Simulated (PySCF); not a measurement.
Compound: C₄H₉OSi (doublet state).
Z-matrix (Å and degrees, GFN2-xTB geometry), rows numbered from 1:
```
C 
O   1  1.3964
Si  2  1.6202  1  129.23
C   3  1.9205  2  122.21  1    94.47
C   4  1.4919  3   87.30  2   119.31
C   5  1.4897  4  105.34  3   -14.47
H   1  1.0922  2  110.74  3   -70.52
H   1  1.0921  2  110.72  3    50.11
H   1  1.0904  2  107.91  3   169.85
H   3  1.4637  2  112.51  1   -44.17
H   4  1.0910  3  121.03  2  -123.82
H   4  1.0953  3  114.38  2     5.88
H   5  1.0740  4  124.89  3   141.94
H   6  1.0900  3  119.35  2   112.21
H   6  1.0933  3  114.54  2   -16.21
```

The hyperfine couplings belong to this conformer and change with its torsions.

As a line formula: `CO[SiH]1C[CH]C1` [radical].

Computed, not measured: PySCF, UKS B3LYP, pcH-1 on C H O Si, non-relativistic, mean-field spin-orbit, GIAO. One conformer (not necessarily the lowest) at the GFN2-xTB geometry, without solvent, vibrations or thermal averaging. The geometry wasn't refined by DFT: couplings that depend on bond lengths, twists or pyramidal angles can differ widely from those at the functional's own minimum. Stability of the SCF solution: not tested.

(1) What is the g tensor, term by term?

(2) At 94.041 GHz, how far is the centre of the isotropic spectrum from where a free electron (g = 2.002319) resonates?

(3) What are the electron Larmor frequencies g μB B/h along the three axes at 340 mT?

(4) In a frozen sample, at which fields do the three g values resonate at 9.5, 34, 94 and 263 GHz (hyperfine left aside), and which band first spreads them over more than twice a line width of 0.5 mT?

Answers

(1) 
| Δg (ppm) | 1 | 2 | 3 |
| --- | --- | --- | --- |
| relativistic mass correction | -141 | -141 | -141 |
| gauge correction | 9 | 17 | 17 |
| orbital Zeeman/spin–orbit | -488 | 737 | 795 |
| total | -620 | 613 | 671 |

So g = 2.00170, 2.00293, 2.00299 and g_iso = 2.00254; the tensor is close to axial: the two nearest values differ by 4 % of g3 − g1. 

(2) B = hν/(g μB) with μB/h = 13.99624 MHz/mT gives 3355.62 mT for the free electron and 3355.25 mT at g_iso, 0.37 mT lower.

(3) 9.5255, 9.5314, 9.5317 GHz for g1, g2 and g3, a range of 6.1 MHz.

(4) 
```csv
band,GHz,B(g3) mT,B(g2) mT,B(g1) mT,spread mT
X,9.5,338.87,338.88,339.09,0.22
Q,34.0,1212.80,1212.83,1213.58,0.78
W,94.0,3353.03,3353.13,3355.19,2.16
J,263.0,9381.35,9381.62,9387.40,6.05
```

The spread grows in proportion to the frequency. W band is the first where it exceeds 1.0 mT.

The largest Mulliken spin populations are on C5 (+0.98), C4 (-0.08) and C6 (-0.07). C5 is the only atom above +0.15. The positive populations add up to 1.19 and the negative ones to -0.19, together 2S = 1. The angles at C5 add up to 355.2°, so it is nearly planar; its axial dipolar tensor and the negative coupling of its proton fit spin in a p orbital normal to that plane.

The HOMO–LUMO gaps are 5.61 eV among the α and 6.15 eV among the β orbitals.

Run time: the PySCF run behind this (15 atoms in its input) needed 66 s of wall time on one thread of Arm Neoverse V1, with a peak memory of 0.88 GiB. The host was shared with other jobs, which can slow a run.
